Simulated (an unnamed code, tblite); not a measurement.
Forces on GaCl2(iPr) (C3H7Cl2Ga) at its B3LYP-D4/def2-SVP geometry. Charge 0, multiplicity 1.

The xTB rows come from tblite. Another isomer (singlet) lies 0.05 eV lower at PBE0-D4/def2-TZVP; other spin states weren't run for this one.

GFN1-xTB (tblite), largest force 0.52 eV/Å:

```xyz
13
positions Å, forces eV/Å
C     0.058    0.461   -0.127   -0.127    0.007   -0.141
C     1.490   -0.085   -0.162    0.407    0.066    0.303
C    -0.500    0.545    1.300    0.221    0.120    0.453
Cl   -2.378    0.042   -2.860    0.047   -0.054    0.067
Cl   -1.272   -2.799   -0.872   -0.049    0.054   -0.069
Ga   -1.130   -0.668   -1.243   -0.295   -0.334   -0.257
H     0.030    1.461   -0.591    0.206    0.016    0.254
H     1.913   -0.090   -1.179   -0.234    0.041    0.190
H     1.542   -1.115    0.228   -0.051    0.275   -0.091
H     2.153    0.537    0.466   -0.208   -0.158   -0.181
H     0.152    1.177    1.930   -0.176   -0.167   -0.204
H    -1.510    0.982    1.333    0.238   -0.113   -0.156
H    -0.547   -0.448    1.777    0.020    0.247   -0.167
```

GFN2-xTB (tblite), largest force 1.79 eV/Å:

```
C 0.575 0.622 0.515
C 0.403 0.040 0.271
C 0.187 0.119 0.466
Cl 0.295 -0.169 0.389
Cl 0.017 0.514 -0.109
Ga -1.033 -1.126 -0.938
H 0.102 -0.044 0.160
H -0.268 0.043 0.228
H -0.139 0.306 -0.110
H -0.273 -0.200 -0.186
H -0.180 -0.219 -0.251
H 0.276 -0.133 -0.179
H 0.039 0.247 -0.255
```

PBE-D4/def2-TZVP (unnamed code), largest force 0.17 eV/Å:

```
C 0.096 0.120 0.073
C 0.028 -0.052 -0.026
C -0.051 -0.034 0.036
Cl 0.019 -0.023 0.029
Cl -0.008 0.031 -0.017
Ga -0.047 -0.049 -0.040
H -0.013 -0.042 0.001
H -0.021 0.003 0.063
H -0.009 0.055 -0.017
H -0.053 -0.012 -0.018
H -0.010 -0.026 -0.051
H 0.061 -0.021 0.000
H 0.007 0.051 -0.031
```

Wall times with 13 atoms in the input: PBE-D4/def2-TZVP single point in the unnamed code, 3.9 s on 4 threads on Arm Neoverse V1. The hosts were shared, so the times are rough. The unnamed code was a development build.
